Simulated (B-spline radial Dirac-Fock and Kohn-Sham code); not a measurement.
# Photoemission from No³⁺ at 8020 eV, detector at θ = 90°, φ = 0°

System: the No³⁺ ion, 1s2 2s2 2p6 3s2 3p6 3d10 4s2 4p6 4d10 4f14 5s2 5p6 5d10 5f13 6s2 6p6. Model: Dirac-Hartree-Slater photoionisation with a Latter tail; cross sections with all multipoles, angular parameters from the dipole term and its interference with E2. Program: a radial B-spline solver. Thresholds are orbital energies of the model. For linearly polarised light dσ/dΩ = σ/(4π) [1 + β P₂(cos θ) + (δ + γ cos²θ) sin θ cos φ], with θ from the polarisation vector and φ the angle between the beam and the projection of the electron momentum on the plane normal to the polarisation. The dipole factor is 1 + βP₂ and the non-dipole term is the rest of the bracket. Open shells are filled statistically over j.

```
subshell  threshold (eV)  σ (kb)     β      γ       δ  dipole factor  non-dipole term  dσ/dΩ (kb/sr)
      3s          7685.1    7.28  1.49   2.22   0.010          0.253           +0.010          0.153
   3p1/2          7276.3    11.0  1.03   0.87   0.169          0.486           +0.169          0.571
   3p3/2          5723.8    29.4  1.32   0.06   0.021          0.338           +0.021          0.840
   3d3/2          5071.6    35.6  1.12  -0.10   0.087          0.440           +0.087           1.49
   3d5/2          4776.9    45.6  1.22   0.11   0.078          0.392           +0.078           1.70
      4s          2105.0    2.75  1.64   0.50  -0.010          0.182           -0.010         0.0379
   4p1/2          1910.4    3.70  1.67   0.05  -0.019          0.165           -0.019         0.0430
   4p3/2          1482.9    8.17  1.67  -0.05   0.016          0.165           +0.016          0.118
   4d3/2          1173.3    7.27  1.42   0.47   0.089          0.289           +0.089          0.219
   4d5/2          1097.9    9.33  1.34   0.62   0.081          0.328           +0.081          0.304
   4f5/2           688.6    2.39  0.99   1.26   0.270          0.507           +0.270          0.148
   4f7/2           667.2    2.86  0.94   1.30   0.277          0.530           +0.277          0.184
      5s           516.8   0.831  1.66   0.30  -0.011          0.171           -0.011         0.0106
   5p1/2           434.3    1.04  1.72   0.02  -0.018          0.142           -0.018         0.0103
   5p3/2           320.8    2.14  1.72  -0.01   0.018          0.142           +0.018         0.0272
   5d3/2           199.1    1.58  1.46   0.57   0.085          0.269           +0.085         0.0446
   5d5/2           182.3    2.00  1.35   0.71   0.079          0.324           +0.079         0.0641
   5f5/2           46.22   0.307  0.98   1.28   0.261          0.510           +0.261         0.0188
   5f7/2           43.52   0.358  0.93   1.32   0.268          0.535           +0.268         0.0229
      6s           100.8   0.175  1.66   0.26  -0.011          0.168           -0.011        0.00219
   6p1/2           75.06   0.187  1.72   0.02  -0.018          0.138           -0.018        0.00178
   6p3/2           56.20   0.332  1.73   0.00   0.018          0.137           +0.018        0.00410
```

Values without a named source are computed, but for edge energies of neutral atoms, which are taken from tables.
